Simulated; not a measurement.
Reaction (substitution at a C–Sn bond): `[CH3][SnH]([OH])[Br]` + `N[SiH](O)F` → `CO[SiH](N)F` + `[OH][SnH2][Br]`

Gas-phase electronic energies from the program, PBE0-D4/def2-TZVP geometries. CBS: MP2 limit from def2 TZ/QZ plus the TZ coupled-cluster correction, frozen cores. This one scheme is used for every species. DFT in def2-TZVPP. B3LYP here is the variant with VWN-RPA as its local correlation; programs differ in this. Elements past krypton have def2 core potentials. For Br, Sn outer-core shells are correlated without core-valence functions, which leaves a few kJ/mol of doubt a bond. Scalar relativity is left out up to krypton. Each species was taken in one conformer, which may not be the lowest.

Problem. Is it downhill or uphill in electronic energy at CCSD(T)/CBS, and by how much? (Estimate.)

Solution. Computed: Uphill: ΔE = +1.08 eV.

Problem. What do these levels give: LDA (SPW92), PBE-D4, BLYP-D4, B3LYP-D4, r2SCANh-D4, BHLYP-D4, PBE, LC-ωPBE, SCS-MP2/def2-TZVPP, CCSD/def2-TZVPP, CCSD(T)/def2-TZVPP, HF/def2-QZVPP? (Best estimate.)

Solution. The calculation gave: LDA (SPW92) 0.93, PBE-D4 0.97, BLYP-D4 0.92, B3LYP-D4 0.93, r2SCANh-D4 0.99, BHLYP-D4 0.91, PBE 0.97, LC-ωPBE 0.95, SCS-MP2/def2-TZVPP 1.04, CCSD/def2-TZVPP 1.00, CCSD(T)/def2-TZVPP 1.02, HF/def2-QZVPP 0.81 eV.

Problem. What do rigid-rotor, harmonic-oscillator terms from PBE0-D4/def2-TZVP frequencies (298.15 K, 1 bar) make of the CCSD(T)/CBS value? (Best estimate.)

Solution. The calculation gave: ΔZPE = -0.03 eV, ΔH = +1.04 eV, ΔS = -2 J/(mol·K), ΔG = +1.04 eV.

Largest T1 diagnostic among the species: 0.011.

In def2-TZVPP, CCSD(T) changes the Hartree–Fock value by +0.21 eV (the triples alone add +0.02 eV) and MP2 changes it by +0.31 eV. Leaving LDA and LC-ωPBE aside and taking each functional with its dispersion term where it has one, the values, not all of them listed here, spread over 0.13 eV, from CAM-B3LYP-D4 to PBE-QIDH. LDA lies −0.04 eV from PBE without D4. At CCSD(T), def2-SVP lies −0.32 eV from the extrapolated value and def2-TZVPP −0.05 eV.

Wall-clock times of runs on species here (6 to 11 atoms): BLYP-D4/def2-TZVPP single point (4 runs), 1.4 to 2.5 s each; PBE-D4/def2-TZVPP single point (4 runs), 1.6 to 3 s each; CAM-B3LYP-D4/def2-TZVPP single point (4 runs), 1.9 to 4 s each; CCSD(T)/def2-SVP single point (4 runs), 2.1 to 7.5 s each; MP2/def2-QZVPP single point (3 runs), 15 to 17 s each; PBE0-D4/def2-TZVP vibrational analysis (4 runs), 80 s to 2 min each. They ran on 2 to 4 threads of AMD EPYC 7R13 or Intel Xeon Platinum 8488C (where recorded). Some hosts were shared, and the program was a development build.
